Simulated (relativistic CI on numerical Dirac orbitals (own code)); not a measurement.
## Sensitivity of the levels of Th19+ to α and to the nuclear radius

Computed by Dirac-Coulomb-Breit CI, separate exchange-only KLI orbitals for each configuration, derivatives by finite differences, unscaled Slater integrals, QED left out (own radial code, finite nucleus).

Configurations in the expansion (outside the closed core [Kr] 4d10 4f14): 5s²5p⁶5d³, 5s²5p⁶5d²5f, 5s²5p⁵5d⁴, 5s²5p⁶5d²6s, 5s²5p⁶5d5f², 5s5p⁶5d⁴, 5s²5p⁶5d²6p, 5s²5p⁶5d6s². Levels of other configurations are missing.

With x = (α/α₀)² − 1 an excitation energy changes as ω = ω₀ + qx; K = 2q/ω₀ is the relative enhancement. Terms are leading LS components, so labels can repeat. The field-shift factor is F = δν/δ⟨r²⟩ for the transition from the lowest level.

Lowest level 5s²5p⁶5d³ ⁴F3/2.

| Level | ω₀ (cm⁻¹) | q (cm⁻¹) | F (GHz/fm²) |
| --- | --- | --- | --- |
| 5s²5p⁶5d³ ⁴F5/2 | 55363 | 67390 | 6.52 |
| 5s²5p⁶5d³ ⁴P3/2 | 66413 | 64110 | 6.22 |
| 5s²5p⁶5d³ ⁴F7/2 | 73058 | 71150 | 7.05 |
| 5s²5p⁶5d³ ⁴P1/2 | 74870 | 66120 | 6.26 |
| 5s²5p⁶5d³ ²G9/2 | 76289 | 67210 | 7.18 |
| 5s²5p⁶5d³ ⁴P5/2 | 109464 | 79300 | 7.64 |
| 5s²5p⁶5d³ ⁴F7/2 | 128124 | 131900 | 13.2 |
| 5s²5p⁶5d³ ⁴F9/2 | 135958 | 135900 | 14.1 |
| 5s²5p⁶5d³ ⁴P3/2 | 141755 | 134500 | 12.7 |
| 5s²5p⁶5d³ ²P1/2 | 146682 | 134800 | 14.2 |
| 5s²5p⁶5d³ ²D5/2 | 152818 | 126600 | 11.2 |
| 5s²5p⁶5d³ ²H11/2 | 154775 | 134900 | 14.8 |
| 5s²5p⁶5d³ ²D5/2 | 163305 | 138300 | 13.1 |
| 5s²5p⁶5d³ ²F7/2 | 168153 | 133300 | 13.4 |
| 5s²5p⁶5d³ ²D3/2 | 194448 | 148000 | 17 |
| 5s²5p⁶5d³ ²G9/2 | 206543 | 202700 | 20.6 |
| 5s²5p⁶5d³ ²D3/2 | 230662 | 191300 | 19.1 |
| 5s²5p⁶5d³ ²D5/2 | 247215 | 197600 | 21.4 |
| 5s²5p⁵5d⁴ ⁴P°3/2 | 733629 | 40180 | 29.4 |
| 5s²5p⁵5d⁴ ⁶D°5/2 | 772353 | 108700 | 35.8 |
| 5s²5p⁵5d⁴ ⁶D°7/2 | 786318 | 119500 | 37.2 |
| 5s²5p⁵5d⁴ ⁶D°1/2 | 790073 | 110300 | 33.4 |
| 5s²5p⁵5d⁴ ⁴F°9/2 | 791852 | 113700 | 37.6 |

At this charge energies of transitions that change n are usually good to better than 1 %, and those within a shell (Δn = 0) to a few per cent. Terms inside the open d or f shell come out 10 to 20 % too wide with unscaled integrals.

Q: Which transition from the lowest level has the largest |K|?

A: 5s²5p⁶5d³ ⁴F5/2 at 55363 cm⁻¹, K = 2.43.
